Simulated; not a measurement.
Gas-phase electronic energies from the program, PBE0-D4/def2-TZVP geometries. CCSD(T)/CBS adds triple-zeta CCSD(T) − MP2 to the extrapolated MP2 energy (def2 sets, frozen cores). DFT in def2-TZVPP. B3LYP here is the variant with VWN-RPA as its local correlation; programs differ in this. One conformer a species, not always the lowest.

`COB(F)[SiH2]F` + `CN[SiH2]F` → `CN([SiH2]F)[SiH2]F` + `COBF`  (cleavage of the Si–B bond)

(1) Is it downhill or uphill in electronic energy at CCSD(T)/CBS, and by how much? (An estimate is asked.)

(2) What do these levels give: PBE0-D4, ωB97M-V, B2PLYP, PBE0, B3LYP, HF/def2-TZVPP, MP2/def2-TZVPP, CCSD/def2-TZVPP, MP2/def2-QZVPP, SCS-MP2/def2-QZVPP, HF/CBS(def2), CCSD/CBS(def2)? (An estimate is asked.)

Largest T1 diagnostic among the species: 0.013.

Results:

(1) Computed: Downhill: ΔE = -105.8 kJ/mol.

(2) The program gave: PBE0-D4 -92.3, ωB97M-V -104.5, B2PLYP -102.3, PBE0 -89.5, B3LYP -93.4, HF/def2-TZVPP -110.1, MP2/def2-TZVPP -114.9, CCSD/def2-TZVPP -106.3, MP2/def2-QZVPP -115.3, SCS-MP2/def2-QZVPP -113.0, HF/CBS(def2) -112.1, CCSD/CBS(def2) -106.0 kJ/mol.

From PBE to PBE0 (25 % exact exchange), in def2-TZVPP and without D4, ΔE moves by −7.7 kJ/mol. The D4 term adds −5.3 kJ/mol with B3LYP and −2.8 kJ/mol with PBE0; it sums over pairs of atoms, weighted by their polarisabilities, and B3LYP, whose exchange is more repulsive, gets the larger term.

Wall-clock times of runs on species here (8 to 13 atoms): PBE0-D4/def2-TZVPP single point (4 runs), 2 to 11 s each on 2 to 4 threads, plus one NVIDIA H100 GPU for one of the runs; PBE0-D4/def2-TZVP vibrational analysis (2 runs), 1.7 to 3.2 min each on 2 threads. They ran on AMD EPYC 7R13 or Arm Neoverse V1 (where recorded). Some hosts and some GPUs were shared, so the times are rough. The program was a development build.
